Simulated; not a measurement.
A search over several starts for the lowest SCF solution of Co octafluoroporphyrin (C20H4CoF8N4) at the given spin, in a small basis.

```yaml
crystal:
  periodic: [false, false, false]
  atoms:
    - {symbol: F, position_ang: [-2.538193, 4.821056, 0.008429]}
    - {symbol: C, position_ang: [-1.505487, 3.981438, 0.005663]}
    - {symbol: C, position_ang: [-0.164961, 4.252731, -0.000971]}
    - {symbol: F, position_ang: [0.460099, 5.427770, -0.005640]}
    - {symbol: C, position_ang: [0.515795, 2.977644, -0.001621]}
    - {symbol: C, position_ang: [1.897069, 2.863410, -0.005214]}
    - {symbol: C, position_ang: [2.539460, 1.635291, -0.002223]}
    - {symbol: N, position_ang: [1.931627, 0.391748, 0.002556]}
    - {symbol: C, position_ang: [2.975327, -0.517443, 0.004522]}
    - {symbol: C, position_ang: [2.861265, -1.898786, 0.006223]}
    - {symbol: C, position_ang: [1.633041, -2.541065, 0.005190]}
    - {symbol: N, position_ang: [0.389554, -1.933031, 0.004046]}
    - {symbol: C, position_ang: [-0.519767, -2.976581, 0.001720]}
    - {symbol: C, position_ang: [-1.901056, -2.862416, 0.000835]}
    - {symbol: C, position_ang: [-2.543506, -1.634332, 0.002691]}
    - {symbol: N, position_ang: [-1.935558, -0.390825, 0.005332]}
    - {symbol: C, position_ang: [-2.979263, 0.518402, 0.007236]}
    - {symbol: C, position_ang: [-2.865214, 1.899714, 0.009646]}
    - {symbol: C, position_ang: [-1.636977, 2.542017, 0.007631]}
    - {symbol: N, position_ang: [-0.393461, 1.934043, 0.003840]}
    - {symbol: C, position_ang: [-4.254207, -0.162553, 0.005600]}
    - {symbol: F, position_ang: [-5.429247, 0.462483, 0.006409]}
    - {symbol: C, position_ang: [-3.982933, -1.503084, 0.002587]}
    - {symbol: F, position_ang: [-4.822410, -2.535904, -0.000462]}
    - {symbol: C, position_ang: [0.160870, -4.251706, 0.001217]}
    - {symbol: F, position_ang: [-0.464294, -5.426703, -0.001086]}
    - {symbol: C, position_ang: [1.501428, -3.980479, 0.003764]}
    - {symbol: F, position_ang: [2.534131, -4.820092, 0.004084]}
    - {symbol: C, position_ang: [4.250244, 0.163605, 0.002133]}
    - {symbol: F, position_ang: [5.425380, -0.461250, 0.003404]}
    - {symbol: C, position_ang: [3.978876, 1.504113, -0.002623]}
    - {symbol: F, position_ang: [4.818263, 2.536993, -0.006576]}
    - {symbol: H, position_ang: [2.503602, 3.777766, -0.009841]}
    - {symbol: H, position_ang: [3.775677, -2.505269, 0.006581]}
    - {symbol: H, position_ang: [-2.507543, -3.776827, -0.001465]}
    - {symbol: H, position_ang: [-3.779639, 2.506257, 0.011242]}
    - {symbol: Co, position_ang: [-0.001893, 0.000466, 0.004243]}
basis:
  gaussian: {orbitals: def2-SVP, fitting: {mean_field: def2-universal-jkfit}, initial_orbitals: start.molden}
magnetization: {spin_polarized: true, initial_magnetization: 1}
hamiltonian: {xc: pbe0, dispersion: d4}
output: {orbitals: {seedname: orbitals}}
```

The file start.molden holds the orbitals of an earlier run on this structure, at another level or in another basis.

```sh
$ dft run in.yaml --threads 2 --pin off --events-out ev --progress --plain --max-ram 22528MiB --backend cuda --devices 0, --max-vram 18GiB
```

Output, abridged:

```
Functional definition: PBE0
2760 factors; integrals over basis functions are off by at most 1.8e-1 eV
mean field evaluation 1: about -86028.2913 eV, gradient 1.2e1 eV
mean field evaluation 2: about -86029.0917 eV, gradient 8.2e-1 eV
mean field evaluation 4: about -86029.1244 eV, gradient 1.9e-1 eV
mean field evaluation 8: about -86029.1246 eV, gradient 2.2e-5 eV
mean field evaluation 16: about -85987.4928 eV, gradient 1.0e2 eV
mean field evaluation 32: about -86027.1123 eV, gradient 6.9e-3 eV
mean field -86029.12460889 eV, -3161.5120167418 hartree, gradient 5.5e-6 eV, S^2 0.756470; 7 other end points of the search recorded, 0 dependent functions left out
reference -86029.12465153 eV, -3161.5120183086 hartree; 126, 125 occupied and 373, 374 virtual orbitals, 2760 factors
Total energy: -86030.77200956 eV, -3161.5725575996 hartree
```

Run time 44 s (2 threads of AMD EPYC 7R13 on a shared host and a share (18 GiB) of an NVIDIA H100 80GB HBM3), peak host memory 1.2 GiB.

Single mean-field runs in def2-SVP are fitted with def2-universal-jkfit.
